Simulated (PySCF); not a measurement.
**Computed structure and properties of Er(NCS)3**

System: Er(NCS)3 (singlet in the valence; each metal's 4f electrons, 11 of them, lie in its core potential, out of spins and levels); start: template (D3h). Method: PySCF 2.14.0, RKS r2SCAN, Er lcecp-1-SVP with ECP57, N def2-SVP, C def2-SVP, S def2-SVP; non-relativistic Hamiltonian with scalar-relativistic core potentials where named; density fitting; no spin-orbit coupling.

Input of the relaxation:

```python
mol = gto.M(atom='''
Er    -0.00000     0.00000    -0.00000
N      2.30872     0.00001    -0.00000
C      3.49874     0.00002    -0.00000
S      5.10874     0.00002    -0.00000
N     -1.15437     1.99941     0.00000
C     -1.74938     3.02999     0.00000
S     -2.55439     4.42428     0.00000
N     -1.15435    -1.99942    -0.00000
C     -1.74935    -3.03000    -0.00000
S     -2.55435    -4.42431    -0.00000''',
    basis={'Er': 'lcecp-1-SVP', 'N': 'def2-SVP', 'C': 'def2-SVP', 'S': 'def2-SVP'},
    ecp={'Er': 'lcecp-1-SVP'},
    charge=0, spin=0)
mf = dft.RKS(mol, xc='R2SCAN')
mf.grids.atom_grid = (50, 194)  # f atoms: unpruned, at least (60, 302)
mf = mf.density_fit()  # fitting sets: Er AutoAux, N def2-universal-JKFIT, C def2-universal-JKFIT, S def2-universal-JKFIT
mf.conv_tol = 1e-08; mf.max_cycle = 55
mf.kernel(dm0)  # dm0: converged density of the start geometry
# quasi-Newton relaxation in Cartesian coordinates to a largest gradient under 0.00045 Eh/bohr, steps kept in the point group
```

Run from Python with OMP_NUM_THREADS=4; the lines above give its settings. Where DIIS fails, smearing, a level shift and second-order steps follow.
It took 120 s on 4 threads of Arm Neoverse V1, on a shared host, from the converged density of the start.

Course of the relaxation:

```json
{"step": "0", "energy above end (eV)": "0.5414", "largest force component within the symmetry (eV/Å)": "3.455"}
{"step": "1", "energy above end (eV)": "0.2419", "largest force component within the symmetry (eV/Å)": "1.740"}
{"step": "2", "energy above end (eV)": "0.0576", "largest force component within the symmetry (eV/Å)": "0.735"}
{"step": "3", "energy above end (eV)": "-0.0014", "largest force component within the symmetry (eV/Å)": "0.093"}
{"step": "4", "energy above end (eV)": "-0.0012", "largest force component within the symmetry (eV/Å)": "0.059"}
{"step": "5", "energy above end (eV)": "-0.0008", "largest force component within the symmetry (eV/Å)": "0.039"}
{"step": "6", "energy above end (eV)": "-0.0006", "largest force component within the symmetry (eV/Å)": "0.025"}
{"step": "7", "energy above end (eV)": "-0.0004", "largest force component within the symmetry (eV/Å)": "0.019"}
{"step": "8", "energy above end (eV)": "-0.0002", "largest force component within the symmetry (eV/Å)": "0.010"}
{"step": "9", "energy above end (eV)": "0.0000", "largest force component within the symmetry (eV/Å)": "0.001"}
```

Relaxed geometry (D3h):

```xyz
10

Er    0.0000    0.0000    0.0000
N     2.1843    0.0000    0.0000
C     3.3976    0.0000    0.0000
S     4.9820    0.0000    0.0000
N    -1.0922    1.8917    0.0000
C    -1.6988    2.9424    0.0000
S    -2.4910    4.3145    0.0000
N    -1.0922   -1.8917    0.0000
C    -1.6988   -2.9424    0.0000
S    -2.4910   -4.3146    0.0000
```

```csv
contact,Å
Er1–N2 (NCS),2.184
Er1–N5 (NCS),2.184
Er1–N8 (NCS),2.184
```

On the finer grid (75, 302):

The HOMO is -6.50 eV, the LUMO is -3.30 eV and the dipole about the centre of mass is 0.00 D. The set of Mulliken populations of Er1 outside the core potential is s 2.21, p 6.29, d 1.11, f 0.05 and the D3(BJ) dispersion energy (not in the energies) is -0.095 eV.

```csv
atom,Mulliken (e),Löwdin (e),spin (e)
Er1,1.34,0.88,0.00
N2,-0.37,-0.26,0.00
C3,0.04,-0.10,0.00
S4,-0.12,0.07,0.00
N5,-0.37,-0.26,0.00
C6,0.04,-0.10,0.00
S7,-0.12,0.07,0.00
N8,-0.37,-0.26,0.00
C9,0.04,-0.10,0.00
S10,-0.12,0.07,0.00
```

The 4f levels lie in the core potential and are missing. Their spin isn't counted.

No frequency check is given here. The steps kept the symmetry D3h of the start, so a lower state may lie off it.

Taking off one NCS (charge -1, singlet; the rest: singlet) in vacuum, both parts rigid, costs 8.28 eV; the small basis without counterpoise inflates it. Most of it is the attraction of opposite charges; other ways to part are cheaper, and one spin state was tried for the rest.

Rigid scan of NCS along the line from its metal, all other atoms held (where the atom bridges, its other bond changes as well):

```tsv
distance to N2 (Å)	energy (eV)
1.88	0.842
1.98	0.291
2.08	0.042
2.18	0.000
2.28	0.095
2.38	0.279
2.58	0.789
2.88	1.647
3.28	2.671
```

One start shape was tried, so this needn't be the lowest isomer.

An lcecp potential fixes the number of 4f electrons, so in runs with it no electron can move into or out of that shell.
